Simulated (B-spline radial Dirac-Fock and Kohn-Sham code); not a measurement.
## Rn⁸⁺: N5-O23O23 lines in intermediate coupling

System: Rn⁸⁺ in the configuration [Xe] 4f14 5d10.

Level of theory: Dirac-Fock ΔSCF + Breit + QED; a B-spline atomic structure program. The two-hole levels come from diagonalising the Coulomb interaction among the jj configurations; intensities are independent-particle Coulomb rates. Kinetic energies are from the vacuum level. Electron correlation is not included.

```
kinetic energy (eV)  J  leading jj holes (weight)  leading LS term (weight)  intensity (%)
              76.79  0                O2O2 (1.00)                ³P0 (0.60)            4.8
              111.5  2                O2O3 (1.00)                ¹D2 (0.71)           73.6
              114.1  1                O2O3 (1.00)                ³P1 (1.00)            1.1
              142.1  0                O3O3 (1.00)                ¹S0 (0.60)            0.2
              146.8  2                O3O3 (1.00)                ³P2 (0.71)           20.3
```

The strongest line, by its leading LS label ¹D2, lies at 111.5 eV. The mean weight of the leading component is 1.00 in jj and 0.73 in LS coupling, so jj labels describe these levels better.

Values without a named source are computed, but for edge energies of neutral atoms, which are taken from tables.
